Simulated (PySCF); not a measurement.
# What settings do to a single point of [OsO3(H2O)2]2+

The sound run of [OsO3(H2O)2]2+ (singlet) uses PySCF 2.14.0, RKS TPSS, Os def2-SVP with ECP60, O def2-SVP, H def2-SVP; non-relativistic Hamiltonian with scalar-relativistic core potentials where named; density fitting; no spin-orbit coupling, grid (50, 194), threshold 1e-8 Eh and 55 cycles, at the relaxed geometry:

```xyz
10

Os    0.1362    0.0254    0.0865
O    -0.1344    0.5000    1.6860
O     1.7939   -0.3205    0.0073
O    -0.0673    1.3974   -0.8788
O    -2.0565   -0.3437   -0.1031
H    -2.6278   -0.4053    0.7047
H    -2.5864    0.1363   -0.7898
O    -0.1110   -1.9318   -0.6235
H    -0.9947   -2.3498   -0.7967
H     0.6333   -2.5599   -0.8317
```

There Os1 has a Mulliken charge of 1.42 e and the dipole about the centre of mass is 9.40 D. Each run below changes one thing and starts from free metal ions and neutral atoms unless it says otherwise; with 55 cycles, smearing, a level shift and second-order steps follow where DIIS fails, and their cycles count. Energy shifts count from the sound run.

| change | outcome | cycles | energy shift (eV) | largest force component (eV/Å) | charge on Os1 (e) | dipole about the centre of mass (D) |
| --- | --- | --- | --- | --- | --- | --- |
| threshold 1e-05 | converged | 11 | 0.0002 | 0.02 | 1.42 | 9.42 |
| spin (2S) set to 8, limit 65 cycles | not converged | 57 | – | – | – | – |
| grid (30, 86) | converged | 14 | -0.0139 | 0.09 | 1.42 | 9.41 |
| start from a density of up to 30 smeared cycles (not counted) | converged | 11 | 0.0000 | 0.01 | 1.42 | 9.40 |

Problem. How does the run with this change end: cycle limit 3?

Solution. outcome not converged, cycles 3.

Forces carry noise of the integration grid, about 0.01 to 0.03 eV/Å.

No frequency check is given that shows the relaxed geometry to be a minimum.

Cost: 7 timed runs behind this (inputs of 10 atoms; 2 unconverged or failed) lasted 1.9 s to 3.6 min of wall time each (median 8 s), on 2 threads of Arm Neoverse V2. The hosts were shared with other jobs, which can slow a run.
